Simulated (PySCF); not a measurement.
# Trend along the halogens: MBe anions

CCSD(T) with double-zeta basis sets in PySCF, for the lowest determinant that a PBE0 search found; no spin–orbit coupling. De refers to high-spin ground-configuration atoms (the charge goes to the atom of lower measured ionisation energy or higher electron affinity, which is not always the lowest computed limit).

```csv
M,basis,"reference, frozen orbitals",charged atom,state (unpaired electrons),Re (Å),ωe (cm⁻¹),De (eV)
F,def2-SVPD,"RHF, 1",F−,singlet (closed shell),1.487,957,2.95
Br,def2-SVPD,"RHF, 9",Br−,singlet (closed shell),2.289,329,0.69
I,aug-cc-pVDZ/aug-cc-pVDZ-PP,"RHF, 4",I−,singlet (closed shell),2.502,289,0.66
At,aug-cc-pVDZ/aug-cc-pVDZ-PP,"RHF, 4",At−,singlet (closed shell),2.621,259,n/a
```

Task: The row for M = Cl is missing. Estimate Re, ωe and De as the mean of the rows for F and Br, and compare with the calculation.

Result: The means are 1.888 Å, 643 cm⁻¹ and 1.82 eV. RHF-CCSD(T) in def2-SVPD gives BeCl⁻ as a singlet (closed shell) with Re = 2.061 Å, ωe = 461 cm⁻¹, De = 1.03 eV, so the estimate is off by -17.3 pm, +39 % and +0.79 eV.

The rows differ in basis set, which adds steps of its own.

Correlated steps freeze the inner cores (1 to 9 orbitals); shallow outer-core shells are correlated. Correlated levels converge slowly with the basis: in double zeta they bind strong bonds too weakly, by up to about 1 eV, and carry superposition errors of some tenths. Spin–orbit coupling is left out. For an ion De counts to the pair picked by the measured ionisation energies or electron affinities, which need not be the lowest pair at this level.
